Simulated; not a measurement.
Polarisabilities and homonuclear dispersion coefficients (atomic units). All-electron calculation, scalar-relativistic Kohn-Sham, LDA (Slater exchange, Perdew-Wang correlation), spin-polarised, spherical densities, finite nucleus; open shells are filled with parallel spins first (spin-orbit coupling, left out, can overturn this in heavy ions); Fermi nuclear charge, rms radius of each element as measured or else 0.836 A^(1/3) + 0.57 fm. Program: a radial shooting solver on a logarithmic mesh with Libxc functionals. Response by self-consistent Sternheimer equations with the Hartree and adiabatic LDA kernel, the relativistic mass of each level held fixed and spin-orbit coupling left out. For heavy and open-shell atoms this level of theory can miss by tens of per cent. "Uncoupled" leaves out the induced potential. Quadrupole and octupole values are given only where no p, d or f shell is open.

| species | configuration | alpha1 (bohr^3) | alpha1, uncoupled | C6 | recommended alpha1 |
|---|---|---|---|---|---|
| Pu | [Rn] 5f6 7s2 | 142.1 | 302.5 | - | 132 +/- 20 |
| Bi2+ | [Hg] 6p1 | 15.49 | 26.50 | 114.5 | - |
| Am | [Rn] 5f7 7s2 | 136.8 | 265.5 | - | 131 +/- 25 |
| Sc+ | [Ar] 3d1 4s1 | 52.78 | 70.70 | 344.9 | - |
| Rh3+ | [Kr] 4d6 | 4.848 | 7.096 | 22.35 | - |

Recommended values: Schwerdtfeger and Nagle, table of static dipole polarisabilities (2023 update), measured or computed.

Cost: 5 timed runs behind this took 0.7 to 2.5 s of wall time each (median 2 s), on one thread (processor not recorded).
